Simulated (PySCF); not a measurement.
Structure with atom numbers: `[CH3:1][C:2](=[O:3])[O:4][CH2:5][C:6]([F:7])([F:8])[F:9]`. Hydrogens are named by the atom that carries them.

Geometry: PBE0-D3(BJ)/def2-SVP; GIAO absolute shieldings from PySCF 2.14.0 with density-fitted response routines, gas phase, non-relativistic, averaged over equivalent atoms.

At PBE/pcSseg-1 (178 basis functions, 27 s wall time on 1 thread of an Arm Neoverse V2, shared host):
```tsv
atoms	σ (ppm)
C2	10.5
C6	47.0
C5	119.0
C1	159.1
O3	-102.4
O4	130.2
F7/F8/F9	249.6
H(C5)	26.78
H(C1)	29.12
```

Q: Estimate the result of repeating the calculation with PBE0/pcSseg-1.

A: 
| atoms | σ at PBE0/pcSseg-1 | change |
| --- | --- | --- |
| C2 | 11.2 | +0.7 |
| C6 | 56.5 | +9.5 |
| C5 | 124.6 | +5.6 |
| C1 | 162.9 | +3.8 |
| O3 | -107.6 | -5.2 |
| O4 | 147.5 | +17.3 |
| F7/F8/F9 | 266.4 | +16.8 |
| H(C5) | 26.86 | +0.08 |
| H(C1) | 29.15 | +0.03 |

The largest change is at O4 (ester alkoxy oxygen). Cost: 178 basis functions, 21 s wall time on 1 thread of an Arm Neoverse V2, shared host. The order of the carbon signals is the same at both levels.
